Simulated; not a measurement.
Task: Hs, configuration [Rn] 5f13 6d6.5 7s2 7p0.5 (fractional occupations, a model configuration). Calculated with a radial shooting solver on a logarithmic mesh with Libxc functionals: scalar-relativistic Kohn-Sham, r2SCAN, spin-polarised, spherical densities, finite nucleus; open shells are filled with parallel spins first (spin-orbit coupling, left out, can overturn this in heavy ions); meta-GGA in the generalised Kohn-Sham scheme; Fermi nuclear charge, rms radius 5.97 fm (estimated from 0.836 A^(1/3) + 0.57 fm). Some entries of the table are withheld. Estimate them.

orbital  occ.  eigenvalue (eV)  <r> (bohr)
1s down     1        -174310.5     0.01051
1s up       1        -174310.5     0.01051
2s up       1        -34905.61     0.04407
2s down     1        -34905.45     0.04407
2p up       3        -26893.05     0.04358
2p down     3        -26892.90     0.04358
3s up       1        -9280.380      0.1146
3s down     1        -9280.027      0.1146
3p up       3        -7125.158      0.1231
3p down     3        -7124.761      0.1231
3d up       5        -5708.567      0.1133
3d down     5        -5708.186      0.1133
4s up       1        -2606.776      0.2448
4s down     1        -2606.523      0.2448
4p up       3        -1906.697      0.2716
4p down     3        -1906.551      0.2716
4d up       5        -1364.627      0.2806
4d down     5        -1364.417      0.2806
4f up       7        -846.8423      0.2679
4f down     7        -846.4647      0.2679
5s up       1        -654.7294      0.4889
5s down     1        -653.6068      0.4887
5p up       3        -426.0392      0.5601
5p down     3        -424.7259      0.5601
5d up       5        -231.6895      0.6350
5d down     5        -230.3258      0.6349
6s up       1        -113.0316       1.022
6s down     1        -111.3480       1.017
6p up       3         -53.9495       1.280
5f up       7              (1)      0.7897
6p down     3         -51.4584       1.270
5f down     6              (2)      0.7872
7s up       1              (3)       2.623
6d up       5              (4)       1.922
7s down     1              (5)       2.758
6d down   1.5              (6)       1.988
7p up     0.5          -1.7800       4.411

Result: 
(1) 5f up eigenvalue (eV): -52.1065
(2) 5f down eigenvalue (eV): -50.6027
(3) 7s up eigenvalue (eV): -10.1397
(4) 6d up eigenvalue (eV): -8.8629
(5) 7s down eigenvalue (eV): -8.0951
(6) 6d down eigenvalue (eV): -6.0800

The run behind this took 0.42 s of wall time on one thread of Arm Neoverse N1. The host was shared, so the time is rough.
